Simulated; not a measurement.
Input (CCSD(T)/aug-cc-pVDZ):

Input:
```yaml
crystal:
  periodic: [false, false, false]
  atoms:
    - {symbol: F, position_ang: [-0.59245173, 1.08365604, 0.04027129]}
    - {symbol: C, position_ang: [0.00000000, -0.00000000, 0.00000000]}
    - {symbol: F, position_ang: [-0.64286993, -1.05424444, -0.04709727]}
    - {symbol: F, position_ang: [1.23532166, -0.02941160, 0.00682598]}
basis:
  gaussian:
    orbitals: aug-cc-pVDZ
total_charge: 1
magnetization: {spin_polarized: false}
correlation: {method: ccsd_t, electrons: outside_noble_gas}
output: {forces: true}
```

Output:

```
Functional definition: HF
integrals: 0.10 GiB planned
867 factors; integrals over basis functions are off by at most 3.3e-4 eV
mean field: 0.24 GiB planned
mean field evaluation 1: about -9134.4410 eV, gradient 5.3e1 eV
mean field evaluation 2: about -9134.4431 eV, gradient 5.3e1 eV
mean field evaluation 4: about -9138.7395 eV, gradient 2.2e0 eV
mean field evaluation 8: about -9138.7552 eV, gradient 8.3e-2 eV
mean field evaluation 16: about -9138.7518 eV, gradient 3.0e-1 eV
mean field -9138.75523755 eV, -335.8430605092 hartree, gradient 1.2e-6 eV, S^2 0.000000; 0 other end points of the search recorded, 0 dependent functions left out
4 core orbitals not correlated
reference -9138.75523755 eV, -335.8430605092 hartree; 12, 12 occupied and 76, 76 virtual orbitals, 867 factors
densities: 0.47 GiB planned
second order -19.45282740 eV of doubles, -0.00000000 eV of singles
coupled cluster: 0.34 GiB planned
cycle   1  -19.00523394 eV  change    4.5e-1 eV  update   1.1e-1
cycle   2  -19.48457663 eV  change   -4.8e-1 eV  update   3.2e-2
cycle   3  -19.59281321 eV  change   -1.1e-1 eV  update   1.7e-2
cycle   4  -19.57837291 eV  change    1.4e-2 eV  update   3.3e-3
cycle   5  -19.57484750 eV  change    3.5e-3 eV  update   1.1e-3
cycle   6  -19.57581681 eV  change   -9.7e-4 eV  update   2.4e-4
cycle   7  -19.57560601 eV  change    2.1e-4 eV  update   6.6e-5
cycle   8  -19.57556523 eV  change    4.1e-5 eV  update   1.5e-5
cycle   9  -19.57557684 eV  change   -1.2e-5 eV  update   4.3e-6
perturbative correction -0.57023275 eV, -0.0209556669 hartree
the calculation of the forces begins
Total energy: -9158.90104713 eV, -336.5834053560 hartree
Atom 0 at    -0.592452     1.083656     0.040271 Å, force    -0.452439     0.827558     0.030754 eV/Å
Atom 1 at     0.000000    -0.000000     0.000000 Å, force    -0.000000     0.000000     0.000000 eV/Å
Atom 2 at    -0.642870    -1.054244    -0.047097 Å, force    -0.490942    -0.805098    -0.035967 eV/Å
Atom 3 at     1.235322    -0.029412     0.006826 Å, force     0.943381    -0.022461     0.005213 eV/Å
Dipole moment:     0.000000    -0.000000    -0.000000 e Å
```
